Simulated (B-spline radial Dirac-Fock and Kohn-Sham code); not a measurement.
# Relative photoemission cross sections at Ga Kα (9251.7 eV): 5d3/2, 5d5/2, La to Rn

Calculated with a radial B-spline solver, using Dirac-Hartree-Slater photoionisation with all multipoles and Dirac-Fock thresholds. Cross sections are relative to C 1s, computed as 0.05069 kb at this energy; β is from the dipole term. Free atoms in their tabulated ground configurations, whose changes along a row show as steps; without correlation, outer binding energies come out low.

| Z | element | σ 5d3/2 | σ 5d5/2 | β 5d5/2 | binding 5d5/2 (eV) |
| --- | --- | --- | --- | --- | --- |
| 57 | La | 0.0232 | 0.0308 | 0.81 | 5.56 |
| 58 | Ce | 0.0254 | 0.0337 | 0.83 | 5.56 |
| 64 | Gd | 0.0393 | 0.0507 | 0.91 | 5.15 |
| 71 | Lu | 0.0551 | 0.0682 | 1.01 | 4.29 |
| 72 | Hf | 0.145 | 0.181 | 1.02 | 5.32 |
| 73 | Ta | 0.273 | 0.341 | 1.03 | 6.31 |
| 74 | W | 0.445 | 0.557 | 1.05 | 7.29 |
| 75 | Re | 0.665 | 0.832 | 1.06 | 8.26 |
| 76 | Os | 0.940 | 1.18 | 1.07 | 9.24 |
| 80 | Hg | 2.71 | 3.37 | 1.12 | 13.35 |
| 81 | Tl | 3.21 | 4.01 | 1.12 | 19.19 |
| 82 | Pb | 3.75 | 4.71 | 1.14 | 25.15 |
| 86 | Rn | 6.27 | 7.95 | 1.18 | 51.03 |
